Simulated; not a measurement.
Values are calculated unless marked as measured or tabulated.
All-electron atom: Md79+ in [Ar] 3d3.5 4f0.5 (fractional occupations, a model configuration).

Level of theory: non-relativistic Kohn-Sham, PBE, spin-polarised, spherical densities, point nucleus; open shells are filled with parallel spins first (spin-orbit coupling, left out, can overturn this in heavy ions); relativity is left out, which matters for an element this heavy (a radial shooting solver on a logarithmic mesh with Libxc functionals).

Energy parts (eV):
| part | energy |
|---|---|
| total | -671866.31 |
| kinetic | 671835.32 |
| electron-nucleus | -1405945.57 |
| Hartree | 69241.12 |
| exchange-correlation | -6997.20 |

Orbitals (lengths in bohr, moments of r in powers of bohr):
orbital  occ.  eigenvalue (eV)      <r>  <1/r>
1s up       1        -128492.6  0.01496  100.4
1s down     1        -128492.2  0.01496  100.4
2s up       1        -27911.85  0.06198  24.08
2s down     1        -27879.61  0.06194  24.10
2p up       3        -27333.91  0.05220  24.09
2p down     3        -27310.96  0.05215  24.11
3s up       1        -11228.95   0.1465  10.09
3s down     1        -11201.06   0.1467  10.07
3p up       3        -10983.96   0.1378  10.05
3p down     3        -10953.03   0.1380  10.03
3d up     3.5        -10577.38   0.1180  9.960
3d down     0        -10536.38   0.1182  9.949
4f up     0.5        -5534.648   0.2160  5.236
4f down     0        -5515.318   0.2166  5.221

The highest occupied level is 4f up at -5534.6 eV. The configuration is held as typed, so some empty levels lie below it. The spin density at the nucleus is -27.48 e/bohr^3 (1s -4.50, 2s -64.53, 3s 41.55). The density falls to 0.001 e/bohr^3 at r = 0.56 bohr. Summed over all electrons, <r^2> = 0.2917 bohr^2, which gives a Langevin (diamagnetic) susceptibility term of -0.231 x 10^-6 cm^3/mol. Virial ratio -V/T = 2.00005.

The run behind this took 0.14 s (wall time) on one thread (processor not recorded).
